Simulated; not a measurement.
Polarisability of the thorium ion Th2+, [Rn] 5f1 6d1, at imaginary frequency. Calculated with a radial shooting solver on a logarithmic mesh with Libxc functionals: scalar-relativistic Kohn-Sham, PBE, spin-polarised, spherical densities, finite nucleus; open shells are filled with parallel spins first (spin-orbit coupling, left out, can overturn this in heavy ions); Fermi nuclear charge, rms radius 5.7848 fm. Response by self-consistent Sternheimer equations with the Hartree and adiabatic LDA kernel, the relativistic mass of each level held fixed and spin-orbit coupling left out.

| w (hartree) | alpha1(iw) (bohr^3) |
|---|---|
| 0.00266 | 34.29 |
| 0.0143 | 24.94 |
| 0.0360 | 23.02 |
| 0.0697 | 21.57 |
| 0.118 | 19.39 |
| 0.186 | 16.79 |
| 0.280 | 14.20 |
| 0.413 | 11.70 |
| 0.605 | 9.198 |
| 0.892 | 6.684 |
| 1.35 | 4.359 |
| 2.12 | 2.506 |
| 3.59 | 1.235 |
| 6.94 | 0.4656 |
| 17.5 | 0.1071 |

Static values: alpha1 = 36.86 bohr^3 (5.461 angstrom^3; uncoupled 111.0). C6 = 188.0, triple-dipole C9 = 2856 atomic units. One-pole (London) frequency 4 C6 / (3 alpha1^2) = 0.185 hartree, against 0.516 for minus the highest occupied eigenvalue.

Time and hardware: the run behind this took 2.2 s (wall time) on one thread (processor not recorded).
